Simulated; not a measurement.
A set of 12 reactions (substitution), with CCSD(T)/CBS values in kJ/mol:

| reaction | ΔE |
| --- | --- |
| `C=[C]([GeH3])Br` + H–F → `C=C(F)Br` + GeH₄ | 81.9 |
| `CC(C)(C)C(N)=O` + H₂S → `NC(=O)S` + `CC(C)C` | 14.1 |
| `NC1CO1` + H–F → `FC1CO1` + NH₃ | 19.7 |
| `BNCC` + `[NH2][Ga]([Cl])[Cl]` → `C[NH][Ga]([Cl])[Cl]` + `BNC` | 46.7 |
| `C[NH][ZnH]` + `FC(F)(F)S` → `CSC(F)(F)F` + `[NH2][ZnH]` | -53.3 |
| `OBCCCl` + `[OH][AlH2]` → `[AlH2][O]CCCl` + `BO` | 95.4 |
| `CC(=N)S` + `CO[SiH](S)Cl` → `CO[SiH](Cl)SC` + `N=CS` | 33.6 |
| `C=CCCC` + `C[N](C)[Hf]([OH])([Cl])[N](C)C` → `C[O][Hf]([Cl])([N](C)C)[N](C)C` + `C=CCC` | 49.9 |
| `CN[SiH2][GaH2]` + `[NH2][AlH][Cl]` → `C[NH][AlH][Cl]` + `N[SiH2][GaH2]` | 4.6 |
| `CC[SiH2]C` + `C[Si](N)(O)F` → `CO[Si](C)(N)F` + `C[SiH2]C` | 45.9 |
| `C=CCCC` + `N=C[SeH]` → `CC[Se]C=N` + `C=CC` | -11.1 |
| `C#CC=O` + `[GeH3][SeH]` → `O=C[Se][GeH3]` + `C#C` | -21.6 |

Isolated molecules relaxed with PBE0-D4/def2-TZVP; ΔE leaves out vibrations. CBS: MP2 limit from def2 TZ/QZ plus the TZ coupled-cluster correction, frozen cores. This one scheme is used for every species. Functionals use def2-TZVPP. Elements past krypton have def2 core potentials. For Br, Ga, Ge, Hf, Se outer-core shells are correlated without core-valence functions, which leaves a few kJ/mol of doubt a bond. Scalar relativity is left out up to krypton. One conformer a species, not always the lowest.

Q: Give the mean, mean absolute and largest difference (level minus CCSD(T)/CBS, kJ/mol) for: PBE-D4, r2SCAN-D4, PBE0-D4, ωB97X-V, ωB97M-V, B2PLYP, PBE, PBE0, MP2/def2-TZVPP, SCS-MP2/def2-TZVPP, CCSD/def2-TZVPP, HF/def2-QZVPP, MP2/def2-QZVPP, MP2/CBS(def2). (Estimate.)

A: Computed: 
```json
{"level": "PBE-D4", "mean": "-6.5", "mean absolute": "7.0", "largest": "-27.8"}
{"level": "r2SCAN-D4", "mean": "-5.6", "mean absolute": "6.0", "largest": "-29.2"}
{"level": "PBE0-D4", "mean": "-3.3", "mean absolute": "4.6", "largest": "-21.2"}
{"level": "ωB97X-V", "mean": "-4.0", "mean absolute": "6.1", "largest": "-26.1"}
{"level": "ωB97M-V", "mean": "-2.9", "mean absolute": "4.2", "largest": "-22.6"}
{"level": "B2PLYP", "mean": "-4.7", "mean absolute": "6.0", "largest": "-19.3"}
{"level": "PBE", "mean": "-7.3", "mean absolute": "8.4", "largest": "-34.1"}
{"level": "PBE0", "mean": "-4.0", "mean absolute": "6.2", "largest": "-26.8"}
{"level": "MP2/def2-TZVPP", "mean": "1.5", "mean absolute": "2.1", "largest": "7.2"}
{"level": "SCS-MP2/def2-TZVPP", "mean": "-0.9", "mean absolute": "2.3", "largest": "-5.0"}
{"level": "CCSD/def2-TZVPP", "mean": "-0.3", "mean absolute": "4.0", "largest": "-7.9"}
{"level": "HF/def2-QZVPP", "mean": "-4.8", "mean absolute": "11.8", "largest": "-28.0"}
{"level": "MP2/def2-QZVPP", "mean": "1.9", "mean absolute": "3.1", "largest": "10.3"}
{"level": "MP2/CBS(def2)", "mean": "2.2", "mean absolute": "4.3", "largest": "13.2"}
```

The largest T1 diagnostic in the set is 0.016, for `[NH2][ZnH]` (customary mark 0.02).

CCSD(T)/CBS is a level of theory with its own doubt, and the functionals carry their triple-zeta basis error, so these figures describe this set and don't rank the functionals.

Wall times of runs on species here (2 to 25 atoms): PBE-D4/def2-TZVPP single point (46 runs), 0.2 to 17 s each on 2 to 4 threads, plus one NVIDIA H100 GPU for 5 of the runs; r2SCAN-D4/def2-TZVPP single point (46 runs), 0.45 to 27 s each on 2 to 4 threads, plus one NVIDIA H100 GPU for 5 of the runs; B97M-V/def2-TZVPP single point (39 runs), 0.45 to 46 s each on 2 to 4 threads, plus one NVIDIA H100 GPU for 3 of the runs; CCSD(T)/def2-QZVPP single point (9 runs), 0.75 to 37 s each on 2 threads, plus one NVIDIA H100 GPU for 2 of the runs; PBE0-D4/def2-TZVP relaxation (46 runs), 0.6 s to 5.1 min each on 2 to 4 threads, plus one NVIDIA H100 GPU for 8 of the runs; PBE0-D4/def2-TZVP vibrational analysis (34 runs), 1.2 s to 4.2 min each on 2 to 4 threads, plus one NVIDIA H100 GPU for 2 of the runs. They ran on various AMD EPYC, Arm Neoverse and Intel Xeon processors (where recorded). Some hosts and some GPUs were shared, and the program was a development build.
